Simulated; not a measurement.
Program: an electronic-structure code.

Input:

```yaml
crystal:
  lattice:
    - [5.48, 0.0, 0.0]
    - [2.74, 4.745819, 0.0]
    - [0.0, 0.0, 16.32646]
  atoms:
    - { symbol: Os, position: [0.0, 0.0, 0.0612503] }
    - { symbol: Os, position: [0.5, 0.0, 0.0612503] }
    - { symbol: Os, position: [0.0, 0.5, 0.0612503] }
    - { symbol: Os, position: [0.5, 0.5, 0.0612503] }
    - { symbol: Os, position: [-0.16562677, 0.32306373, 0.18674049] }
    - { symbol: Os, position: [0.31998475, 0.33780007, 0.18535945] }
    - { symbol: Os, position: [-0.18032822, 0.83227812, 0.19084262] }
    - { symbol: Os, position: [0.33793014, 0.8274071, 0.18685144] }
    - { symbol: Os, position: [0.01353769, -0.02418631, 0.3074573] }
    - { symbol: Os, position: [0.47778221, 0.00389324, 0.31477334] }
    - { symbol: Os, position: [-0.01347244, 0.51728424, 0.3171811] }
    - { symbol: Os, position: [0.51307925, 0.47613465, 0.31323671] }
    - { symbol: C, position: [0.2285271, 0.62246713, 0.5219823] }
    - { symbol: O, position: [0.06577571, 0.56151924, 0.53721164] }
    - { symbol: O, position: [0.39367408, 0.67972394, 0.50237559] }
basis:
  ecutwfc: 420.0
kpoints:
  mp_grid: { grid: [3, 3, 1] }
hamiltonian:
  xc: lda
scf:
  occupations: { method: fermi_dirac, width: 0.1 }
  lower_state_search: "off"
  max_iter: 92
md:
  timestep: 1
  n_steps: 25
  ensemble: nvt_langevin
  initial_velocities: maxwell_boltzmann
  seed: 718174
  constraints: [{ sites: [0, 1, 2, 3] }]
```

Run as:

```bash
$ dft run input.yaml --threads 4 --pin off --max-ram 10240MiB --backend cpu --events-out ev --progress --plain --runs-dir out
```

Question: Does this input run?

Answer: The program refused the input.

```
Error: invalid value for `md.temperature`: is required — the nvt_* ensembles, npt_langevin and the maxwell_boltzmann velocity draw need a target temperature in K
```

The LDA dynamics run behind this (15 atoms in its input) lasted 0.02 s of wall time on 4 threads of Intel Xeon Platinum 8488C (Sapphire Rapids). The host was shared, so the time is rough. The program was a development build.
